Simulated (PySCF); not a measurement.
SMILES CCN([SiH2])CC (C₄H₁₂NSi), doublet (GFN2-xTB optimised geometry):

```
18

C      0.405     1.492    -1.761
C     -0.801     0.698    -1.257
N     -0.573     0.025     0.000
Si     0.194    -1.514     0.000
C     -0.548     0.898     1.151
C     -0.829     0.148     2.444
H      1.263     0.833    -1.873
H      0.663     2.283    -1.061
H      0.180     1.942    -2.725
H     -1.063    -0.059    -2.000
H     -1.659     1.373    -1.147
H      1.659    -1.514     0.000
H     -0.370    -2.283    -1.101
H      0.419     1.418     1.241
H     -1.319     1.667     1.009
H     -0.899     0.850     3.272
H     -1.766    -0.397     2.361
H     -0.034    -0.564     2.651
```

Level of theory: unrestricted B3LYP/def2-SVP (PySCF 2.14.0).

### Question
What are the frontier orbital energies (α orbitals alone; a β orbital can be the lowest empty one) and the dipole moment?

### Answer
HOMO-2 -9.19 eV, HOMO-1 -6.43 eV, HOMO -4.97 eV, LUMO 1.12 eV, LUMO+1 1.78 eV; dipole moment 1.27 D.

On the same geometry unrestricted PBE/def2-SVP (PySCF) gives HOMO-2 -7.97 eV, HOMO-1 -5.39 eV, HOMO -4.11 eV, LUMO 0.41 eV, LUMO+1 1.17 eV; dipole moment 1.38 D.

Meta-Löwdin charges at B3LYP/def2-SVP: C1 -0.29, C2 -0.05, N3 -0.42, Si4 0.42, C5 -0.05, C6 -0.28, H7 0.09, H8 0.09, H9 0.09, H10 0.09, H11 0.08, H12 -0.12, H13 -0.11, H14 0.07, H15 0.08, H16 0.10, H17 0.10, H18 0.10.
